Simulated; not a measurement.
**Worked example: GeH(CH3)2Br + BHBr → GeH(CH3)2 + BHBr2**

Species: GeH(CH3)2Br, singlet; BHBr `[BH]Br`, doublet; GeH(CH3)2, doublet; BHBr2 `BrBBr`, singlet. A radical takes Br: the energy is the difference in strength between the Ge–Br bond broken and the B–Br bond made.

Shapes, held fixed at every level: PBE0-D4/def2-TZVP. Programs: an electronic-structure code. Electronic energies: no zero-point or thermal term.

At CCSD(T)/def2-TZVPP; 1 Eh = 2625.50 kJ/mol:

| species | energy (Eh) |
| --- | --- |
| GeH(CH3)2Br | -4728.655315 |
| BHBr | -2598.029536 |
| GeH(CH3)2 | -2155.845841 |
| BHBr2 | -5170.860851 |

Q: Work out ΔE of the reaction at this level.

A: 
1. Products less reactants: (-2155.845841) + (-5170.860851) − [(-4728.655315) + (-2598.029536)] = -0.021841 Eh = -57.3 kJ/mol.

Other levels give -67.0 (wB97M-V/def2-TZVPP) to -33.0 kJ/mol (HF/def2-TZVPP). No measured value is set beside it here. Open shells run unrestricted. Relativity is left out for Br, Ge. Outer-core shells of Br, Ge are correlated, in sets that cover them unevenly.

Time and hardware: 27 timed runs behind this (inputs of 3 to 11 atoms) took 1 s to 4.5 min of wall time each (median 6.5 s), on 2 to 4 threads of AMD EPYC 7R13 or Arm Neoverse V1 (where recorded), plus one NVIDIA H100 GPU for one of the runs. Some hosts and some GPUs were shared, so the times are rough. The program was a development build.
